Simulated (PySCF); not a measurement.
Cl4SW, charge -1, doublet, at a GFN2-xTB geometry (such geometries of metal compounds can be far from the true shape) (the multiplicity is a formal guess) (core potentials on W). Base run: DF-B3LYP/def2-SV(P) run with PySCF.

The PySCF input:
```python
from pyscf import gto, scf, dft

mol = gto.Mole()
mol.atom = '''
    W     0.00286310   -0.07759705    0.04671073
    S     0.07189569   -1.94854917    1.17295890
    Cl   -1.59022183   -0.31037545   -1.64810503
    Cl    1.55015711    1.39622747    0.99445985
    Cl    1.55126637   -0.22472173   -1.69837021
    Cl   -1.59133109    1.31057375    1.04472503
'''
mol.basis = 'def2-sv(p)'
mol.ecp = {'W': 'def2-sv(p)'}
mol.charge = -1
mol.spin = 1
mol.verbose = 4
mol.build()

mf = dft.UKS(mol)
mf.xc = 'b3lyp'
mf = mf.density_fit(auxbasis='def2-universal-jkfit')
mf.kernel()
mf.analyze()
```

The base run was repeated with changes; each row names its change, and settings that it needs were set with it.

```csv
change,ΔE vs base (kcal/mol),<S^2>,SCF cycles
base,0.000,0.759,12
charge = -1; multiplicity = 4,69.9,3.760,25
charge = -2; multiplicity = 1,76.8,0.000,10
charge = 1; multiplicity = 2,323.0,0.777,31
charge = 1; multiplicity = 2; reference = restricted open-shell,?,0.750,18
charge = 0; multiplicity = 3,?,?,23
charge = 0; multiplicity = 3; reference = restricted open-shell,122.0,2.000,16
charge = -1; multiplicity = 6,154.1,8.762,27
reference = restricted open-shell,0.489,0.750,10
charge = 0; multiplicity = 1,79.5,0.000,11
```

Q: Some entries are withheld; supply them.

A: 
- charge = 1; multiplicity = 2; reference = restricted open-shell, ΔE vs base (kcal/mol): 322.3
- charge = 0; multiplicity = 3, ΔE vs base (kcal/mol): 124.7
- charge = 0; multiplicity = 3, <S^2>: 2.011

Open shells are given as the SCF converged; they aren't shown to be the lowest states, and a large step between rows can be another state. For the neutral triplet and the cation doublet, the unrestricted run ends above the restricted open-shell one (124.7 against 122.0, and 323.0 against 322.3 kcal/mol). The lowest unrestricted solution can never lie above the restricted open-shell one, so these two unrestricted runs converged on higher SCF solutions, and their ΔE and <S^2> belong to those solutions.

All states are at the same geometry, so the differences are vertical. Another spin state of an ion may lie lower. Anions depend strongly on diffuse functions, and one that lies above the neutral species isn't bound at this level. A row whose <S^2> is well above S(S+1) is a mixture of spin states.
